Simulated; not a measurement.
Ho+, 66 electrons, occupied as [Xe] 4f11 6s1. Calculated with a radial shooting solver on a logarithmic mesh with Libxc functionals: Dirac Kohn-Sham, LDA (Slater exchange, Perdew-Wang correlation), spin-unpolarised, spherical densities, finite nucleus; open shells are shared between the two j in proportion to 2j + 1; Fermi nuclear charge, rms radius 5.2022 fm.

Normalised radial functions P(r) = r R(r) (large component), r in bohr:

```
   r/bohr * 4f5/2, o 5d3/2 (the largest magnitude, 1.07, reaches the edge; | marks zero, & curves that meet)
 0.001012                             &
 0.001609                             &
 0.002538                             &
 0.004037                             &
 0.006369                             &
  0.01013                             &
  0.01598                             &
  0.02542                             &
   0.0401                             *o
  0.06378                             |*o
   0.1006                             |  *o
     0.16                             |   o   *
   0.2525                            o|                *
   0.4016                       o     |                         *
   0.6336                          o  |                          *
   0.9997                             |      o           *
     1.59                             |         *    o
    2.509                             |   *          o
     3.99                             |*       o
    6.295                             *  o
    10.01                             &
```

4f5/2: eigenvalue -10.493 eV, 0 radial nodes, <r> = 0.839 bohr, 90 % of the charge inside 1.47 bohr. 5d3/2 (empty): eigenvalue -7.206 eV, 2 radial nodes at r = 0.240, 0.738 bohr, <r> = 2.72 bohr, 90 % of the charge inside 4.40 bohr.

The run behind this took 0.3 s of wall time on one thread (processor not recorded).
